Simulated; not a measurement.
C₂H₆AlBClN (`[BH2][Al]([NH2])[C](=C)Cl`), relaxed with RKS PBE0-D4/def2-TZVP from a PBE-D4/def2-SVP geometry. The force threshold is 0.005 eV/Å; the program also tests the step.

The species carries charge 0 and has multiplicity 1.

Start:

```xyz
12

B     0.204    2.280   -0.353
Al    0.465    0.161   -0.361
N     1.775   -0.623   -1.292
C    -0.687   -1.103    0.626
C    -1.751   -0.766    1.386
Cl   -0.262   -2.824    0.479
H    -0.721    2.837    0.217
H     0.979    3.031   -0.923
H     1.916   -1.637   -1.320
H     2.479   -0.152   -1.866
H    -2.025    0.299    1.485
H    -2.372   -1.504    1.923
```

```tsv
step	energy (eV)	largest force (eV/Å)	largest move (Å)
1	-23446.6887	0.707	0.000
2	-23446.7442	0.209	0.037
3	-23446.7503	0.104	0.020
4	-23446.7505	0.062	0.017
5	-23446.7511	0.027	0.010
6	-23446.7511	0.054	0.019
7	-23446.7513	0.018	0.005
8	-23446.7515	0.011	0.026
9	-23446.7516	0.088	0.093
10	-23446.7520	0.044	0.013
11	-23446.7524	0.025	0.032
14	-23446.7529	0.018	0.041
17	-23446.7556	0.052	0.139
20 (rejected)	-23446.7435	0.334	0.098
23 (rejected)	-23446.7593	0.128	0.058
26	-23446.7627	0.118	0.110
29	-23446.7644	0.048	0.035
32	-23446.7655	0.057	0.028
35	-23446.7662	0.054	0.030
38	-23446.7666	0.032	0.023
41	-23446.7668	0.020	0.029
44	-23446.7669	0.012	0.008
47	-23446.7669	0.014	0.014
50	-23446.7669	0.004	0.010
53	-23446.7670	0.007	0.008
56	-23446.7670	0.003	0.006
```

End:

```xyz
12

B     0.160    2.240   -0.340
Al    0.467    0.137   -0.413
N     1.690   -0.645   -1.417
C    -0.629   -1.085    0.663
C    -1.625   -0.712    1.462
Cl   -0.257   -2.795    0.549
H    -0.658    2.801   -1.014
H     0.780    2.962    0.391
H     1.817   -1.645   -1.444
H     2.346   -0.191   -2.030
H    -1.875    0.342    1.548
H    -2.218   -1.410    2.046
```

Run time 4.2 min (4 threads of a server CPU on a shared host); peak host memory 0.77 GiB.
